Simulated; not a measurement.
Calculated with an electronic-structure code (gas phase, PBE0-D4/def2-TZVP geometries, no zero-point term in ΔE). CBS: MP2 limit from def2 TZ/QZ plus the TZ coupled-cluster correction, frozen cores. This one scheme is used for every species. DFT in def2-TZVPP. B3LYP here is the variant with VWN-RPA as its local correlation; programs differ in this. HSE06 is defined as in plane-wave codes. Each species was taken in one conformer, which may not be the lowest.

Consider the substitution at a C–C bond: `NCCCF` + `[AlH2][SH]` → `NC[S][AlH2]` + `CCF`.

| level | ΔE (kJ/mol) | difference from CCSD(T)/CBS |
| --- | --- | --- |
| LDA (SPW92) | 12.9 | -3.9 |
| PBE-D4 | 7.5 | -9.3 |
| revPBE-D4 | 6.4 | -10.4 |
| BLYP-D4 | 6.1 | -10.7 |
| r2SCAN-D4 | 12.8 | -4.0 |
| PBE0-D4 | 13.0 | -3.8 |
| B3LYP-D4 | 11.1 | -5.7 |
| r2SCAN0-D4 | 16.1 | -0.7 |
| HSE06-D4 | 12.7 | -4.1 |
| BHLYP-D4 | 16.2 | -0.6 |
| CAM-B3LYP-D4 | 17.1 | 0.3 |
| ωB97X-V | 18.0 | 1.2 |
| ωB97M-V | 17.0 | 0.2 |
| B2PLYP | 15.1 | -1.7 |
| PBE-QIDH | 17.5 | 0.7 |
| revPBE | 8.3 | -8.5 |
| BLYP | 9.3 | -7.5 |
| r2SCAN | 13.0 | -3.8 |
| PBE0 | 14.3 | -2.5 |
| B3LYP | 13.8 | -3.0 |
| r2SCANh | 14.4 | -2.4 |
| r2SCAN0 | 16.4 | -0.4 |
| HSE06 | 14.0 | -2.8 |
| BHLYP | 19.3 | 2.5 |
| CAM-B3LYP | 18.6 | 1.8 |
| RPA@PBE/def2-TZVPP | 22.7 | 5.9 |
| MP2/def2-SVP | 26.9 | 10.1 |
| CCSD/def2-SVP | 30.7 | 13.9 |
| CCSD(T)/def2-SVP | 28.7 | 11.9 |
| HF/def2-TZVPP | 24.9 | 8.1 |
| MP2/def2-TZVPP | 17.3 | 0.5 |
| SCS-MP2/def2-TZVPP | 18.6 | 1.8 |
| CCSD/def2-TZVPP | 23.1 | 6.3 |
| CCSD(T)/def2-TZVPP | 20.3 | 3.5 |
| HF/def2-QZVPP | 24.6 | 7.8 |
| MP2/def2-QZVPP | 15.2 | -1.6 |
| SCS-MP2/def2-QZVPP | 16.7 | -0.1 |
| HF/CBS(def2) | 24.6 | 7.8 |
| MP2/CBS(def2) | 13.8 | -3.0 |
| CCSD/CBS(def2) | 19.6 | 2.8 |
| CCSD(T)/CBS | 16.8 | 0 |

Largest T1 diagnostic among the species: 0.011.

From BLYP to BHLYP (50 % exact exchange), in def2-TZVPP and without D4, ΔE moves by +10.1 kJ/mol. Leaving LDA and LC-ωPBE aside and taking each functional with its dispersion term where it has one, the values spread over 12.0 kJ/mol, from BLYP-D4 to ωB97X-V. LDA lies +3.9 kJ/mol from PBE without D4.

CCSD(T)/CBS has its own doubt, a few kJ/mol and more with outer-core shells, so smaller differences from it don't rank the levels.

Wall times of runs on species here (5 to 13 atoms): BLYP-D4/def2-TZVPP single point (4 runs), 1.1 to 3.2 s each; PBE-D4/def2-TZVPP single point (4 runs), 1.4 to 4 s each; B3LYP-D4/def2-TZVPP single point (4 runs), 2 to 6.5 s each; r2SCAN-D4/def2-TZVPP single point (4 runs), 2.2 to 6 s each; PBE0-D4/def2-TZVP relaxation (4 runs), 9 to 71 s each; PBE0-D4/def2-TZVP vibrational analysis (4 runs), 30 s to 3.1 min each. They ran on 2 to 4 threads of Intel Xeon 6975P-C or Intel Xeon Platinum 8581C (where recorded). Some hosts were shared, so the times are rough. The program was a development build.
